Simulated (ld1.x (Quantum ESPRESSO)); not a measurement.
## Building the RRKJ potential for phosphorus (P) (PBE, scalar-relativistic).

P (Z = 15), norm-conserving RRKJ (Kleinman–Bylander form), made with ld1.x (Quantum ESPRESSO) 7.5 (PBE, scalar-relativistic). Core [Ne], reference 3s2 3p3. Waves: 3p (bound): rc 2.05 bohr; 3d channel at -0.15 Ry: rc 2.20 bohr; 3s (bound): rc 1.25 bohr. Local part: the s channel. Core correction: none. rho0 = 0.01.

All-electron outer shells of the reference configuration (PBE, scalar-relativistic, ld1.x):

```csv
shell,level (eV),outermost node (bohr),outermost maximum (bohr)
2s,-173.99,0.14,0.42
2p,-124.49,–,0.36
3s,-13.97,0.65,1.58
3p,-5.51,0.64,1.83
```

Results:

* Cutoffs needed: 45 Ry and 100 Ry (the cutoffs (Ry, on a coarse ladder) from which the occupation-weighted sum of valence levels, in a spherical-Bessel basis at the reference potential, stays within 10 and 1 mRy of its value at 400 Ry)
* Ghost test: no extra level below or beside the all-electron valence levels (p, d, s, f tested) (spherical-Bessel basis up to 400 Ry, 20 bohr box)
* Largest excitation error: +281 meV (all-electron minus pseudo) for 3s1 3p0, out of 7 test configurations

Generation and tests took about 1.5 s on one core of a shared server CPU.
